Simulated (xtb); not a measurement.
C2H3N3 (SMILES c1nc[nH]n1), singlet, from a rough starting geometry.

Here is a job for xtb.
```
$ xtb mol.xyz --gfn 2 --opt vtight --json

# file mol.xyz
8

C      1.21491006    -0.05791071    -0.03589266
N      0.53134932     1.07291594     0.03139886
C     -0.71577070     0.71698225     0.03260545
N     -0.75505428    -0.63325104     0.03362195
N      0.46904941    -1.07627474    -0.02918488
H      2.36892678    -0.12041160     0.01436350
H     -1.61160931     1.29609896     0.02042192
H     -1.53756829    -1.21110570    -0.00257354
```

### Question
Give the total energy at the end of the optimisation at the level GFN2-xTB (xtb).

### Answer
-14.560936 Ha

### Question
Estimate the HOMO-LUMO gap that GFN2-xTB returns for this input.

### Answer
4.27 eV

### Question
What is the computed dipole moment (GFN2-xTB)?

### Answer
3.04 D
